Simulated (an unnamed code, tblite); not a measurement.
Cost and result up the ladder for Si(OAc)2H2 (C₄H₈O₄Si) (17 atoms). Total charge 0; singlet. Geometry: r2SCAN-D4/def2-SVP.

```xyz
17

Si    0.261    0.778   -0.272
O     1.091   -0.480    0.552
C     2.380   -0.191    0.808
C     3.104   -1.288    1.524
O     2.857    0.873    0.467
H     4.142   -0.993    1.713
H     3.071   -2.206    0.919
H     2.590   -1.512    2.471
O    -1.260   -0.013   -0.371
C    -2.203    0.719   -0.991
C    -3.528    0.029   -1.081
O    -1.947    1.827   -1.419
H    -4.258    0.677   -1.579
H    -3.876   -0.237   -0.072
H    -3.413   -0.914   -1.637
H     0.828    0.960   -1.623
H     0.159    1.970    0.591
```

The unnamed code on 4 threads of Intel Xeon on a shared host; xTB runs through tblite. Times are rough, summed over both states, and most runs start from the orbitals of an earlier one. PBE0-D4/def2-TZVP serves as the yardstick here, not as an exact answer. The other state is a triplet.

The xTB rows come from tblite. HOMO above LUMO, or a gap near zero within one spin, warns that the state may not be the lowest or that an electron is smeared out.

xTB has no spin-polarisation term.

```tsv
level	functions	wall time	vertical triplet (eV)	difference from PBE0-D4/def2-TZVP (eV)	remarks
GFN2-xTB	49	–	4.92	-0.29	–
GFN1-xTB	57	–	5.54	0.32	–
r2SCAN-D4/def2-TZVP	333	36 s	5.14	-0.07	–
PBE-D4/def2-TZVP	333	46 s	5.21	-0.01	gap within one spin near zero (triplet)
PBE0-D4/def2-TZVP	333	59 s	5.22	0.00	–
```
